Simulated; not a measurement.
Minus the highest occupied eigenvalue as an estimate of the ionisation energy, Np80+ to Np92+. The LB94 potential has the -1/r tail that LDA and GGA lack but no energy functional. All-electron calculation, Dirac Kohn-Sham, LB94 model potential, spin-unpolarised, spherical densities, finite nucleus; open shells fill j = l - 1/2 first; Fermi nuclear charge, rms radius 5.7436 fm. Program: a radial shooting solver on a logarithmic mesh with Libxc functionals.

species  configuration   HOMO  -e(HOMO) (eV)  <r> (bohr)  IE, NIST (eV)    kind
Np80+     [Ne] 3s2 3p1  3p1/2        11965.6       0.125          11930  theory
Np81+         [Ne] 3s2  3s1/2        12373.7       0.134          12320  theory
Np82+         [Ne] 3s1  3s1/2        12550.4       0.134          12500  theory
Np83+             [Ne]  2p3/2          25856      0.0542          25870  theory
Np84+     [He] 2s2 2p5  2p3/2          26294      0.0539          26300  theory
Np85+     [He] 2s2 2p4  2p3/2          26735      0.0537          26770  theory
Np86+     [He] 2s2 2p3  2p3/2          27178      0.0534          27210  theory
Np87+     [He] 2s2 2p2  2p1/2          31992      0.0434          31910  theory
Np88+     [He] 2s2 2p1  2p1/2          32538      0.0431          32500  theory
Np89+         [He] 2s2  2s1/2          33346      0.0536          33300  theory
Np90+         [He] 2s1  2s1/2          33778      0.0534          33722  theory
Np91+             [He]  1s1/2         133320      0.0134         132911  theory
Np92+              1s1  1s1/2         135036      0.0133         135202  theory

Reference values: NIST Atomic Spectra Database (exp. = measured, semi-emp. = semi-empirical, theory = theoretical value adopted there). Spin polarisation and multiplet splitting are left out.

Beside tabulated values, note that spin-unpolarised runs miss the spin-polarisation part of the exchange energy of open shells.

Cost: 13 timed runs behind this took 0.03 to 0.11 s of wall time each (median 0.08 s), on one thread (processor not recorded).
